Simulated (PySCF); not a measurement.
Ga2(mu-NMe2)2(H)4 (C4H16Ga2N2), SMILES C[N](C)[GaH2].C[N](C)[GaH2] (of the two monomers; the molecule is their bridged dimer), neutral, multiplicity 1. Atoms are numbered in the order given.

```xyz
24

Ga     1.4469     0.0000    -0.1092
Ga    -1.4469     0.0000    -0.1092
N      0.0000     1.4103     0.0618
C      0.0000     2.0803     1.3694
C      0.0000     2.4058    -1.0177
H     -0.8951     2.7180     1.4909
H      0.8951     2.7180     1.4909
H      0.0000     1.3388     2.1820
H      0.8932     3.0556    -0.9612
H     -0.8932     3.0556    -0.9612
H      0.0000     1.9062    -1.9969
H      1.9752     0.0000    -1.5835
H      2.3373     0.0000     1.1804
N      0.0000    -1.4103     0.0618
C      0.0000    -2.4058    -1.0177
C      0.0000    -2.0803     1.3694
H     -0.8932    -3.0556    -0.9612
H      0.8932    -3.0556    -0.9612
H      0.0000    -1.9062    -1.9969
H      0.8951    -2.7180     1.4909
H     -0.8951    -2.7180     1.4909
H      0.0000    -1.3388     2.1820
H     -1.9752     0.0000    -1.5835
H     -2.3373     0.0000     1.1804
```
Charge 0, spin multiplicity 1.

Coordinates come from a r2SCAN-D4/def2-SVP optimisation. The isomer is the one that the SMILES or the coordinates give; other isomers of the formula were not compared.

Computed with TDA-PBE/def2-SVP in PySCF.

Vertical excitations. Gas-phase values at a fixed geometry. State labels are in the subgroup C2v.

Computed excitation energies, oscillator strengths and character:
```
state  symmetry  energy (eV)  λ (nm)      f          main pairs
-----  --------  -----------  ------  -----  ------------------
S1           A2         5.36     231  0.000     HOMO→LUMO 100 %
S2           B1         5.81     214  0.010    HOMO−1→LUMO 97 %
S3           A2         6.17     201  0.000   HOMO−2→LUMO 100 %
S4           B2         6.25     198  0.000    HOMO−3→LUMO 99 %
S5           B1         6.26     198  0.030    HOMO→LUMO+1 97 %
S6           A2         6.59     188  0.000  HOMO−1→LUMO+1 99 %
T1           A2         5.22     238      0     HOMO→LUMO 100 %
T2           B1         5.54     224      0    HOMO−1→LUMO 99 %
```
Triplets are in the Tamm–Dancoff approximation.
